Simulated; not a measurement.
Reactions of C2H8AlBO (`[BH2][AlH][CH2]CO`).

Calculated with an electronic-structure code (gas phase, PBE0-D4/def2-TZVP geometries, no zero-point term in ΔE). CCSD(T)/CBS is the MP2 limit (def2-TZVPP, def2-QZVPP) plus CCSD(T) − MP2 in def2-TZVPP, frozen cores. This one scheme is used for every species, atoms too. For atomizations the MP2-based limit and the directly extrapolated one differ by several kJ/mol either way, and by 10 to 25 for some Ge, Se and Sn compounds, so smaller differences from it don't rank the levels. DFT in def2-TZVPP. Open shells (•) are unrestricted, without spin–orbit coupling. Spin–orbit coupling would lower the free atoms: a little for Al, B, C, O. Each species was taken in one conformer, which may not be the lowest. Close contacts that the SMILES don't draw, and that count in the energies: O···B 1.68 Å in `BCO`.

| reaction | CCSD(T)/CBS(def2) (kJ/mol) |
| --- | --- |
| `[BH2][AlH][CH2]CO` + CH₃OH → `[BH2][AlH][O]C` + `CCO` | ? |
| `[BH2][AlH][CH2]CO` → Al• + B• + 2 C• + 8 H• + O• | 4478 |
| `[BH2][AlH][CH2]CO` + `CN[SiH3]` → `[BH2][AlH][N](C)[SiH3]` + `CCO` | ? |
| `[BH2][AlH][CH2]CO` + H₂ → `CCO` + `[BH2][AlH2]` | -26 |
| `[BH2][AlH][CH2]CO` + `O[SiH3]` → `[BH2][AlH][O][SiH3]` + `CCO` | -173 |
| `[BH2][AlH][CH2]CO` + `BO` → `B[O][AlH][BH2]` + `CCO` | -149 |
| `[BH2][AlH][CH2]CO` + `CN([SiH3])CF` → `[BH2][AlH][N](C)[SiH3]` + `OCCCF` | -107 |
| `[BH2][AlH][CH2]CO` + H₂ → `[BH2][AlH][CH3]` + CH₃OH | -57 |
| `[BH2][AlH][CH2]CO` + `BCO` → `BCOCO` + `[BH2][AlH][CH3]` | ? |
| `[BH2][AlH][CH2]CO` + H₂O → `[BH2][AlH][OH]` + `CCO` | -148 |

Q: Fill in the missing values. (An estimate is asked.)

A: Computed: `[BH2][AlH][CH2]CO` + CH₃OH → `[BH2][AlH][O]C` + `CCO`: -144.3 kJ/mol; `[BH2][AlH][CH2]CO` + `CN[SiH3]` → `[BH2][AlH][N](C)[SiH3]` + `CCO`: -112.0 kJ/mol; `[BH2][AlH][CH2]CO` + `BCO` → `BCOCO` + `[BH2][AlH][CH3]`: -8.0 kJ/mol.

Largest T1 diagnostic: 0.018, for Al•.

Wall-clock times of runs on species here (2 to 14 atoms): PBE0-D4/def2-TZVPP single point (19 runs), 0.05 to 5.5 s each; MP2/def2-QZVPP single point (14 runs), 4.3 to 35 s each; CCSD(T)/def2-TZVPP single point (19 runs), 0.1 s to 15 min each; PBE0-D4/def2-TZVP vibrational analysis (15 runs), 0.15 s to 2.8 min each. They ran on 2 to 4 threads of various Arm Neoverse and Intel Xeon processors (where recorded). Some hosts were shared with other jobs. The program was a development build.
